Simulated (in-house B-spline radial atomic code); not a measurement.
Orbital energies and mean radii along the 58-electron series, configuration 1s2 2s2 2p6 3s2 3p6 3d10 4s2 4p6 4d10 4f5/2(6) 4f7/2(6). The effective charge is n√(-2ε), a non-relativistic measure. Computed with a B-spline radial code for spherical atoms: Dirac-Hartree-Fock, jj configuration that fills j = l - 1/2 first, finite nuclei.

For ions that NIST doesn't list, the configuration is carried over from the isoelectronic series.

| ion | Z | energy of 4s1/2 (Eh) | mean radius of 4s1/2 (bohr) | energy of 3d5/2 (Eh) | mean radius of 3d5/2 (bohr) | energy of 4d3/2 (Eh) | mean radius of 4d3/2 (bohr) | effective charge of 4s1/2 |
| --- | --- | --- | --- | --- | --- | --- | --- | --- |
| Rf46+ | 104 | -147.71 | 0.25695 | -253 | 0.12051 | -109.09 | 0.27868 | 68.751 |
| Db47+ | 105 | -153.14 | 0.25273 | -260.46 | 0.11912 | -113.05 | 0.27457 | 70.003 |
| Sg48+ | 106 | -158.7 | 0.24861 | -268.03 | 0.11776 | -117.08 | 0.27057 | 71.263 |
| Bh49+ | 107 | -164.4 | 0.24456 | -275.71 | 0.11643 | -121.18 | 0.26668 | 72.531 |
| Hs50+ | 108 | -170.23 | 0.24059 | -283.49 | 0.11512 | -125.35 | 0.26289 | 73.807 |
| Mt51+ | 109 | -176.21 | 0.23669 | -291.39 | 0.11385 | -129.59 | 0.2592 | 75.091 |
| Ds52+ | 110 | -182.33 | 0.23287 | -299.4 | 0.1126 | -133.91 | 0.25559 | 76.383 |
| Rg53+ | 111 | -188.6 | 0.22911 | -307.51 | 0.11138 | -138.29 | 0.25208 | 77.686 |
| Cn54+ | 112 | -195.02 | 0.22542 | -315.73 | 0.11018 | -142.75 | 0.24866 | 78.999 |
| Fl56+ | 114 | -208.35 | 0.21823 | -332.51 | 0.10786 | -151.88 | 0.24206 | 81.654 |
| Mc57+ | 115 | -215.27 | 0.21471 | -341.06 | 0.10673 | -156.56 | 0.23887 | 82.998 |
| Lv58+ | 116 | -222.36 | 0.21126 | -349.71 | 0.10563 | -161.31 | 0.23576 | 84.353 |
| Ts59+ | 117 | -229.62 | 0.20786 | -358.48 | 0.10455 | -166.13 | 0.23272 | 85.72 |
| Og60+ | 118 | -237.07 | 0.2045 | -367.35 | 0.10349 | -171.03 | 0.22975 | 87.1 |

(1) How does the screening of 4s1/2 change?

Results:

(1) Z less the effective charge goes from 35.25 at Z = 104 to 30.90 at Z = 118.

Time and hardware: 14 timed runs behind this took 0.53 to 0.9 s of wall time each (median 0.81 s), on one thread (processor not recorded).
